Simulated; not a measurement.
BCl, singlet, at a GFN2-xTB geometry.

The program was given this input:
Input:
```yaml
crystal:
  periodic: [false, false, false]
  atoms:
    - {symbol: B, position_ang: [-0.00000000, -0.00000000, -1.22002676]}
    - {symbol: Cl, position_ang: [0.00000000, 0.00000000, 0.35883140]}
basis:
  gaussian:
    orbitals: aug-cc-pVDZ
hamiltonian:
  xc: r2scan
```

**Question.** Estimate the total energy that the program with R2SCAN/aug-cc-pVDZ returns for this input.

**Answer.** -484.9263 Eh

**Question.** Give the number of basis functions at the level R2SCAN/aug-cc-pVDZ.

**Answer.** 50
